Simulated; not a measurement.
A made-up structure of CH4BNS, closed shell:

B1  (0.066, 1.181, -0.564)
C2  (-0.074, -0.270, -0.092)
N3  (0.042, -1.096, 0.914)
S4  (-0.535, -0.498, -1.669)
H5  (-0.832, 1.942, -0.345)
H6  (-1.405, -1.447, -2.106)
H7  (-0.163, -2.079, 0.815)
H8  (0.343, -0.760, 1.814)
(Å)

It is relaxed with PBE-D4/def2-SVP and then PBE0-D4/def2-TZVP. Atoms count as bonded within 1.22 times the sum of their covalent radii (H–H: 0.88 Å). The end point is not checked to be a true minimum.

Does its bonding change? (A judgement: the text doesn't fix the answer.)

By the calculation: Yes. Formed: none; broken: C2–S4.

Where it ends: The first stage lowers the energy by 3.01 eV in 31 steps. It ends as CH₄BNS ([NH2][C][BH][SH]):
B1  (-0.624, 0.118, -0.788)
C2  (-0.226, -0.549, 0.389)
N3  (0.192, -1.066, 1.469)
S4  (-0.519, -0.604, -2.466)
H5  (-1.066, 1.216, -0.613)
H6  (-1.060, 0.443, -3.102)
H7  (-0.398, -1.637, 2.070)
H8  (1.145, -0.947, 1.807)
(Å)

Labels in which every atom is bracketed show which atoms are joined, not bond orders.

For scale, one of the runs: PBE0-D4/def2-TZVP relaxation, 154 basis functions, launched by `dft run in.yaml --threads 2 --pin off --events-out ev --progress --plain --max-ram 4352MiB`. The run took about 30 s on 2 CPU threads of an Arm Neoverse V2 (shared host).
